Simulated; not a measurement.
Calculated with an electronic-structure code (gas phase, PBE0-D4/def2-TZVP geometries, no zero-point term in ΔE). CCSD(T)/CBS adds triple-zeta CCSD(T) − MP2 to the extrapolated MP2 energy (def2 sets, frozen cores). This one scheme is used for every species. DFT in def2-TZVPP. B3LYP here is the variant with VWN-RPA as its local correlation; programs differ in this. HSE06 is defined as in plane-wave codes. One conformer a species, not always the lowest.

Consider the substitution at a C–C bond: `CC(F)CF` + `[OH][AlH][OH]` → `[OH][AlH][O]CF` + `CCF`.

`CC(F)CF`:

Z-matrix (Å, degrees):
```
C
C 1 1.508
H 1 1.092 2 110.7
H 1 1.090 2 109.8 3 -119.6
H 1 1.093 2 110.8 3 120.8
F 2 1.388 1 109.0 3 174.3
C 2 1.504 1 112.2 3 -65.4
H 2 1.096 1 111.2 3 57.1
F 7 1.377 2 110.8 1 171.7
H 7 1.095 2 109.9 1 52.1
H 7 1.095 2 110.0 1 -68.5
```

`[OH][AlH][OH]`:

```xyz
6

O    -0.059   -0.894   -1.215
Al   -0.517   -0.140    0.229
O     0.433    0.995    1.049
H     0.755   -0.758   -1.694
H    -1.906   -0.515    0.844
H     1.294    1.312    0.787
```

`[OH][AlH][O]CF`:

Z-matrix (Å, degrees):
```
C
F 1 1.394
O 1 1.353 2 110.9
H 1 1.096 2 106.2 3 120.9
H 1 1.096 2 106.2 3 -120.9
Al 3 1.702 1 135.5 2 -0.1
O 6 1.687 3 123.0 1 -0.1
H 6 1.563 3 116.5 1 180.0
H 7 0.957 6 120.9 3 0.1
```

`CCF`:

```xyz
8

C     0.412    0.000   -0.650
C    -0.450   -0.020    0.581
F     0.295    0.347    1.691
H    -0.179   -0.290   -1.522
H     1.245   -0.700   -0.551
H     0.815    0.999   -0.824
H    -0.854   -1.019    0.774
H    -1.284    0.684    0.500
```

| level | ΔE (kJ/mol) | difference from CCSD(T)/CBS |
| --- | --- | --- |
| LDA (SPW92) | 21.1 | -4.3 |
| PBE-D4 | 17.3 | -8.1 |
| BLYP-D4 | 13.0 | -12.4 |
| B97M-V | 18.9 | -6.5 |
| PBE0-D4 | 18.5 | -6.9 |
| B3LYP-D4 | 14.2 | -11.2 |
| r2SCANh-D4 | 18.5 | -6.9 |
| r2SCAN0-D4 | 18.9 | -6.5 |
| HSE06-D4 | 18.3 | -7.1 |
| BHLYP-D4 | 13.8 | -11.6 |
| CAM-B3LYP-D4 | 15.6 | -9.8 |
| ωB97X-V | 17.6 | -7.8 |
| ωB97M-V | 20.4 | -5.0 |
| B2PLYP | 17.4 | -8.0 |
| PBE-QIDH | 21.1 | -4.3 |
| PBE | 16.9 | -8.5 |
| revPBE | 15.1 | -10.3 |
| BLYP | 11.9 | -13.5 |
| r2SCAN | 18.0 | -7.4 |
| PBE0 | 18.2 | -7.2 |
| B3LYP | 13.6 | -11.8 |
| r2SCANh | 18.4 | -7.0 |
| HSE06 | 18.1 | -7.3 |
| BHLYP | 14.0 | -11.4 |
| CAM-B3LYP | 15.4 | -10.0 |
| LC-ωPBE | 19.8 | -5.6 |
| RPA@PBE/def2-TZVPP | 18.2 | -7.2 |
| HF/def2-SVP | -6.9 | -32.3 |
| MP2/def2-SVP | 9.3 | -16.1 |
| CCSD/def2-SVP | 5.0 | -20.4 |
| CCSD(T)/def2-SVP | 5.4 | -20.0 |
| HF/def2-TZVPP | 8.8 | -16.6 |
| MP2/def2-TZVPP | 25.3 | -0.1 |
| SCS-MP2/def2-TZVPP | 20.9 | -4.5 |
| CCSD/def2-TZVPP | 20.8 | -4.6 |
| CCSD(T)/def2-TZVPP | 21.3 | -4.1 |
| HF/def2-QZVPP | 9.0 | -16.4 |
| MP2/def2-QZVPP | 27.7 | 2.3 |
| MP2/CBS(def2) | 29.4 | 4.0 |
| CCSD/CBS(def2) | 24.9 | -0.5 |
| CCSD(T)/CBS | 25.4 | 0 |

Largest T1 diagnostic among the species: 0.013.

At CCSD(T), def2-SVP lies −20.0 kJ/mol from the extrapolated value and def2-TZVPP −4.1 kJ/mol. Leaving LDA and LC-ωPBE aside and taking each functional with its dispersion term where it has one, the values spread over 8.1 kJ/mol, from BLYP-D4 to PBE-QIDH. LDA lies +4.3 kJ/mol from PBE without D4. In def2-TZVPP, CCSD(T) changes the Hartree–Fock value by +12.5 kJ/mol (the triples alone add +0.6 kJ/mol) and MP2 changes it by +16.5 kJ/mol.

CCSD(T)/CBS has its own doubt, a few kJ/mol and more with outer-core shells, so smaller differences from it don't rank the levels.

Wall-clock times of runs on species here (6 to 11 atoms): BLYP-D4/def2-TZVPP single point (4 runs), 0.4 to 2.5 s each; LC-wPBE/def2-TZVPP single point (2 runs), 0.45 to 3.1 s each; B3LYP-D4/def2-TZVPP single point (4 runs), 0.6 to 4.8 s each; wB97X-V/def2-TZVPP single point (4 runs), 1.1 to 9.5 s each; PBE0-D4/def2-TZVP relaxation (4 runs), 2.6 to 45 s each; PBE0-D4/def2-TZVP vibrational analysis (4 runs), 11 s to 2.4 min each. They ran on 2 to 4 threads of Arm Neoverse V2 or Intel Xeon 6975P-C (where recorded). Some hosts were shared with other jobs. The program was a development build.
